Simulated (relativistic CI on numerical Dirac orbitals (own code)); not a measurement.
## Line list: Electric-dipole lines, Cf L

Computed by Dirac-Coulomb-Breit CI, KLI orbitals optimised for each configuration, a model potential for QED, unscaled Slater integrals (own radial code, finite nucleus).

Configuration list (outside the closed core [Ar] 3d10): 4s2 4p6 4d10 4f3, 4s2 4p6 4d9 4f4, 4s2 4p6 4d10 4f2 5s, 4s2 4p5 4d10 4f4, 4s2 4p6 4d10 4f2 5p, 4s2 4p6 4d10 4f 5s2, 4s2 4p4 4d10 4f5, 4s 4p6 4d10 4f4, 4s2 4p6 4d9 4f3 5s, 4s2 4p6 4d10 4f 5s 5p, 4s2 4p6 4d10 4f2 5d, 4s2 4p6 4d10 4f 5p2, 4s2 4p6 4d9 4f2 5s2, 4s2 4p6 4d10 4f 5s 5d, 4s2 4p6 4d10 4f2 5f, 4s2 4p6 4d9 4f3 5p, 4p6 4d10 4f5, 4s2 4p6 4d10 4f 5p 5d, 4s2 4p6 4d10 4f2 5g, 4s2 4p6 4d10 4f2 6s, 4s2 4p6 4d10 4f 5d2, 4s2 4p5 4d10 4f3 5s, 4s2 4p5 4d10 4f2 5s2, 4s2 4p6 4d10 4f2 6p, 4s2 4p6 4d10 4f2 6d, 4s2 4p6 4d10 4f2 6g, 4s 4p6 4d10 4f2 5s2, 4s2 4p6 4d10 4f2 7s, 4p6 4d10 4f4 5s. Levels of other configurations are missing.

| λ vac (Å) | Lower | Upper | A (s⁻¹) | gf | Branching (%) |
| --- | --- | --- | --- | --- | --- |
| 31.876 | 4s2 4p6 4d10 4f3 2D°_3/2 [2] | 4s2 4p6 4d9 4f4 2F_5/2 [319] | 4.11e+11 | 3.76e-01 | 34.5 |
| 31.953 | 4s2 4p6 4d10 4f3 4I°_9/2 [1] | 4s2 4p6 4d9 4f4 4K_11/2 [252] | 2.29e+12 | 4.21e+00 | 95.5 |
| 32.078 | 4s2 4p6 4d10 4f3 4I°_9/2 [1] | 4s2 4p6 4d9 4f4 4H_11/2 [247] | 2.57e+11 | 4.76e-01 | 83.7 |
| 32.108 | 4s2 4p6 4d10 4f3 4G°_5/2 [3] | 4s2 4p6 4d9 4f4 4G_7/2 [343] | 4.01e+11 | 4.96e-01 | 60.4 |
| 32.110 | 4s2 4p6 4d10 4f3 4I°_11/2 [4] | 4s2 4p6 4d9 4f4 2I_11/2 [390] | 2.77e+11 | 5.13e-01 | 26.6 |
| 32.148 | 4s2 4p6 4d10 4f3 4G°_5/2 [3] | 4s2 4p6 4d9 4f4 4H_7/2 [339] | 4.75e+11 | 5.89e-01 | 61.6 |
| 32.185 | 4s2 4p6 4d10 4f3 4I°_11/2 [4] | 4s2 4p6 4d9 4f4 4H_13/2 [382] | 2.85e+11 | 6.20e-01 | 43.2 |
| 32.318 | 4s2 4p6 4d10 4f3 4G°_5/2 [3] | 4s2 4p6 4d9 4f4 2F_5/2 [319] | 6.74e+11 | 6.33e-01 | 56.6 |
| 32.324 | 4s2 4p6 4d10 4f3 4I°_11/2 [4] | 4s2 4p6 4d9 4f4 2K_13/2 [367] | 2.61e+11 | 5.71e-01 | 39.3 |
| 32.376 | 4s2 4p6 4d10 4f3 2G°_9/2 [5] | 4s2 4p6 4d9 4f4 2G_9/2 [399] | 2.45e+11 | 3.85e-01 | 38.0 |
| 32.484 | 4s2 4p6 4d10 4f3 2G°_9/2 [5] | 4s2 4p6 4d9 4f4 2I_11/2 [390] | 5.52e+11 | 1.05e+00 | 53.1 |
| 32.628 | 4s2 4p6 4d10 4f3 2K°_13/2 [6] | 4s2 4p6 4d9 4f4 2L_15/2 [397] | 7.50e+11 | 1.92e+00 | 58.9 |
| 32.793 | 4s2 4p6 4d10 4f3 2K°_13/2 [6] | 4s2 4p6 4d9 4f4 4H_13/2 [382] | 2.54e+11 | 5.74e-01 | 38.6 |
| 32.885 | 4s2 4p6 4d10 4f3 4I°_9/2 [1] | 4s2 4p6 4d9 4f4 4I_9/2 [171] | 9.41e+11 | 1.53e+00 | 99.4 |
| 32.938 | 4s2 4p6 4d10 4f3 2K°_13/2 [6] | 4s2 4p6 4d9 4f4 2K_13/2 [367] | 3.83e+11 | 8.71e-01 | 57.7 |
| 32.973 | 4s2 4p6 4d10 4f3 2L°_15/2 [10] | 4s2 4p6 4d9 4f4 2L_15/2 [397] | 5.13e+11 | 1.34e+00 | 40.3 |
| 33.052 | 4s2 4p6 4d10 4f3 2K°_13/2 [6] | 4s2 4p6 4d9 4f4 4H_11/2 [356] | 3.08e+11 | 6.06e-01 | 60.8 |
| 33.067 | 4s2 4p6 4d10 4f3 4I°_11/2 [4] | 4s2 4p6 4d9 4f4 4G_9/2 [291] | 2.78e+11 | 4.56e-01 | 72.0 |
| 33.176 | 4s2 4p6 4d10 4f3 4I°_9/2 [1] | 4s2 4p6 4d9 4f4 4H_7/2 [145] | 5.63e+11 | 7.44e-01 | 92.8 |
| 33.222 | 4s2 4p6 4d10 4f3 4I°_11/2 [4] | 4s2 4p6 4d9 4f4 2I_13/2 [281] | 4.98e+11 | 1.15e+00 | 84.7 |

Terms are leading LS components. Brackets give the number of a level in order of energy, since labels repeat. The list gives strong lines, with weight on those to low levels, without lines whose two gauges differ by over a factor of 2.5, among the lowest 400 of 9933 levels, so that lines to higher ones, which can be the strongest, are missing. Levels whose partners in the same complex of configurations lie outside the list can be far off, and so can their lines. Rates are taken at the computed energies, electric ones in the length gauge.

At this charge energies of transitions that change n are usually good to better than 1 %, and those within a shell (Δn = 0) to a few per cent.

LS names give the leading component of a level, which can be under half, so a name can repeat, a term be missing and a line seem to break the LS rules.

Timing: the run behind this needed 21 s of wall time on one thread (processor not recorded).
